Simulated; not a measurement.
System: SbCl, charge 0, multiplicity 3. 
Structure (B3LYP-D3(BJ)/def2-TZVP minimum search):
```
Sb
Cl 1 2.3641
```
Charge 0, spin multiplicity 3.

Parts of the frozen-core correlation energy in def2-SVP (hartree). Frozen orbitals: 14; correlated occupied orbitals by spin: 7 and 5; virtual: 23 and 25.

```
term                            value
-------------------------  ----------
reference (HF)             -698.64999
MP2 opposite-spin          (withheld)
MP2 same-spin              (withheld)
CCSD correlation           (withheld)
(T)                          -0.00490
CCSDT minus CCSD(T)          -0.00068
T1 diagnostic                   0.016
largest doubles amplitude       0.075
<S^2> of the reference          2.017
```

**Question.** What belongs in the gaps?

**Answer.** 
- MP2 opposite-spin, value: -0.13725
- MP2 same-spin, value: -0.04957
- CCSD correlation, value: -0.21066
